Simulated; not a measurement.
Ni3+, 25 electrons, occupied as [Ar] 3d7. Method: Dirac Kohn-Sham, PBEsol, spin-unpolarised, spherical densities, point nucleus; open shells are shared between the two j in proportion to 2j + 1; computed with a radial shooting solver on a logarithmic mesh with Libxc functionals.

Unscreened Slater integrals over Kohn-Sham orbitals (eV). Large and small components are both included. Empty in this configuration: 4s1/2.

\begin{tabular}{lr}
integral & value \\ \hline
F0(3d5/2,3d5/2) & 28.037 \\
F2(3d5/2,3d5/2) & 13.037 \\
F4(3d5/2,3d5/2) & 8.1227 \\
F0(3d5/2,3d3/2) & 28.103 \\
F2(3d5/2,3d3/2) & 13.066 \\
G2(3d5/2,3d3/2) & 13.053 \\
G4(3d5/2,3d3/2) & 8.1330 \\
F0(3d5/2,3p3/2) & 29.711 \\
F2(3d5/2,3p3/2) & 14.081 \\
G1(3d5/2,3p3/2) & 17.382 \\
G3(3d5/2,3p3/2) & 10.573 \\
F0(3d5/2,3p1/2) & 29.884 \\
G3(3d5/2,3p1/2) & 10.631 \\
F0(3d5/2,4s1/2) & 14.405 \\
G2(3d5/2,4s1/2) & 1.7279 \\
F0(3d3/2,3d3/2) & 28.168 \\
F2(3d3/2,3d3/2) & 13.096 \\
F0(3d3/2,3p3/2) & 29.784 \\
F2(3d3/2,3p3/2) & 14.114 \\
G1(3d3/2,3p3/2) & 17.411 \\
G3(3d3/2,3p3/2) & 10.592 \\
F0(3d3/2,3p1/2) & 29.958 \\
G1(3d3/2,3p1/2) & 17.543 \\
F0(3d3/2,4s1/2) & 14.414 \\
G2(3d3/2,4s1/2) & 1.7126 \\
F0(3p3/2,3p3/2) & 31.817 \\
F2(3p3/2,3p3/2) & 15.905 \\
F0(3p3/2,3p1/2) & 32.013 \\
G2(3p3/2,3p1/2) & 15.986 \\
F0(3p3/2,4s1/2) & 14.662 \\
G1(3p3/2,4s1/2) & 1.0651 \\
F0(3p1/2,3p1/2) & 32.215 \\
F0(3p1/2,4s1/2) & 14.682 \\
G1(3p1/2,4s1/2) & 1.0540 \\
F0(4s1/2,4s1/2) & 11.525 \\
\end{tabular}

Run time: the run behind this took 0.11 s of wall time on one thread of Intel Xeon Platinum 8488C. The host was shared, so the time is rough.
